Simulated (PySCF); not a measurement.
**Finite-field polarisability of Zn+ (zinc, charge +1)**

[Ar] 3d10 4s1, 2S determinant. Calculation: PySCF 2.14, in dyall-av2z (16s12p7d2f, 101 functions); the non-relativistic Hamiltonian (point nucleus). Frozen: [Ar]. Energy changes in a uniform field (μhartree):

```csv
axis,F (au),HF,MP2,CCSD,CCSD(T)
x,0.0028,-98.568,-79.612,-84.087,-82.874
x,0.0056,-394.210,-318.514,-336.349,-331.501
```

Q: Derive α along x at CCSD(T) from the two fields.

A: With ΔE = −αF²/2 − γF⁴/24, α = −(16 ΔE(F) − ΔE(2F))/(6F²) = 21.14 bohr³.

Q: And the mean polarisability at each level?

A: HF 25.15, MP2 20.31, CCSD 21.45, CCSD(T) 21.14 bohr³.

A double-zeta set is small for polarisabilities.
